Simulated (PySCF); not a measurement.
Cl5Si2, charge +1, singlet, geometry from GFN2-xTB (a state made from the parent by changing its charge), with bond 3-2 at 1.6 times its length; PySCF with DF-BLYP/def2-SVP.

The PySCF input:
```python
from pyscf import gto, scf, dft

mol = gto.Mole()
mol.atom = '''
    Cl    1.99990131   -2.07877416    0.11644719
    Si    1.31021101   -0.25064069    0.01438117
    Cl    3.40277016    2.07495021   -0.10253457
    Si   -1.06930606    0.20002748   -0.01221552
    Cl   -1.74160821   -0.31267524    1.79522072
    Cl   -1.25246850    2.15427589   -0.37567032
    Cl   -1.82227739   -0.92399863   -1.47908987
'''
mol.basis = 'def2-svp'
mol.charge = 1
mol.verbose = 4
mol.build()

mf = dft.RKS(mol)
mf.xc = 'blyp'
mf = mf.density_fit(auxbasis='def2-universal-jkfit')
mf.kernel()
mf.analyze()
```

The log (banner, timings and long lists left out):

```
PySCF version 2.14.0

[INPUT] verbose = 4
[INPUT] num. atoms = 7
[INPUT] num. electrons = 112
[INPUT] charge = 1
[INPUT] spin (= nelec alpha-beta = 2S) = 0
[INPUT] symmetry False subgroup None
[INPUT] Mole.unit = angstrom
[INPUT] Symbol           X                Y                Z      unit          X                Y                Z       unit  Magmom
[...]
nuclear repulsion = 856.824776349979
number of shells = 56
number of NR pGTOs = 252
number of NR cGTOs = 126
basis = def2-svp
ecp = {}

******** <class 'pyscf.df.df_jk.DFRKS'> ********
method = DFRKS
initial guess = minao
damping factor = 0
level_shift factor = 0
DIIS = <class 'pyscf.scf.diis.CDIIS'>
diis_start_cycle = 1
diis_space = 8
diis_damp = 0
SCF conv_tol = 1e-09
SCF conv_tol_grad = None
SCF max_cycles = 50
direct_scf = False
XC library pyscf.dft.libxc version 7.1.2
    S. Lehtola, C. Steigemann, M. J. T. Oliveira, and M. A. L. Marques,  SoftwareX 7, 1–5 (2018)
XC functionals = blyp
    A. D. Becke,  Phys. Rev. A 38, 3098 (1988)
    C. Lee, W. Yang, and R. G. Parr,  Phys. Rev. B 37, 785 (1988)
    B. Miehlich, A. Savin, H. Stoll, and H. Preuss,  Chem. Phys. Lett. 157, 200 (1989)
radial grids:
    Treutler-Ahlrichs [JCP 102, 346 (1995); DOI:10.1063/1.469408] (M4) radial grids

becke partition: Becke, JCP 88, 2547 (1988); DOI:10.1063/1.454033
pruning grids: <function nwchem_prune>
grids dens level: 3
symmetrized grids: False
atomic radii adjust function: <function treutler_atomic_radii_adjust>
small_rho_cutoff = 0
Set gradient conv threshold to 3.16228e-05
Initial guess from minao.
tot grids = 132760
init E= -2879.76255271016
[...]
cycle= 1 E= -2878.54150588016  delta_E= 1.22  |g|= 0.825  |ddm|= 3.06
[...]
cycle= 2 E= -2870.51656057017  delta_E= 8.02  |g|= 3.11  |ddm|= 6.18
[...]
cycle= 3 E= -2878.57584743948  delta_E= -8.06  |g|= 0.826  |ddm|= 5.65
[...]
cycle= 4 E= -2877.01017543318  delta_E= 1.57  |g|= 1.61  |ddm|= 3.14
[...]
cycle= 5 E= -2878.86747834039  delta_E= -1.86  |g|= 0.167  |ddm|=  2.5
[...]
cycle= 6 E= -2878.71547270018  delta_E= 0.152  |g|= 0.633  |ddm|= 1.05
[...]
cycle= 7 E= -2878.65195314554  delta_E= 0.0635  |g|= 0.75  |ddm|= 0.253
[...]
cycle= 8 E= -2878.83841430639  delta_E= -0.186  |g|= 0.298  |ddm|= 0.563
[...]
cycle= 9 E= -2878.87178189972  delta_E= -0.0334  |g|= 0.12  |ddm|= 0.348
[...]
cycle= 10 E= -2878.87710983013  delta_E= -0.00533  |g|= 0.0553  |ddm|= 0.263
[...]
cycle= 11 E= -2878.87873422398  delta_E= -0.00162  |g|= 0.00921  |ddm|= 0.19
[...]
cycle= 12 E= -2878.87872279413  delta_E= 1.14e-05  |g|= 0.0114  |ddm|= 0.0349
[...]
cycle= 13 E= -2878.8787698578  delta_E= -4.71e-05  |g|= 0.00176  |ddm|= 0.0191
[...]
cycle= 14 E= -2878.87877108349  delta_E= -1.23e-06  |g|= 0.000824  |ddm|= 0.0061
[...]
cycle= 15 E= -2878.87877143426  delta_E= -3.51e-07  |g|= 0.000139  |ddm|= 0.00232
[...]
cycle= 16 E= -2878.87877144058  delta_E= -6.32e-09  |g|= 5.53e-05  |ddm|= 0.000581
[...]
cycle= 17 E= -2878.87877144195  delta_E= -1.38e-09  |g|= 2.04e-05  |ddm|= 0.000211
[...]
cycle= 18 E= -2878.87877144215  delta_E= -2e-10  |g|= 4.63e-06  |ddm|= 4.37e-05
[...]
Extra cycle  E= -2878.8787714416  delta_E= 5.55e-10  |g|= 3.4e-05  |ddm|= 6.12e-05
converged SCF energy = -2878.8787714416
**** SCF Summaries ****
Total Energy =                       -2878.878771441597564
Nuclear Repulsion Energy =             856.824776349979402
One-electron Energy =                -5666.671380298645090
Two-electron Energy =                 1930.967832507067897
Two-electron Coulomb Energy =         2113.717276306320855
DFT Exchange-Correlation Energy =     -182.749443799252958
HOMO-LUMO gap [eV] =                     0.550400065019353
**** MO energy ****
[...]
 ** Mulliken pop on meta-lowdin orthogonal AOs  **
 ** Mulliken pop  **
 ** Mulliken atomic charges  **
charge of    0Cl =      0.05549
charge of    1Si =      0.57352
charge of    2Cl =     -0.08386
charge of    3Si =      0.72697
charge of    4Cl =     -0.08760
charge of    5Cl =     -0.09570
charge of    6Cl =     -0.08883

WARN: System has nonzero charge 1; the dipole moment is origin-dependent.
Location of origin: [0. 0. 0.]

Dipole moment(X, Y, Z, Debye):  0.37111, -2.40662,  0.14225
```
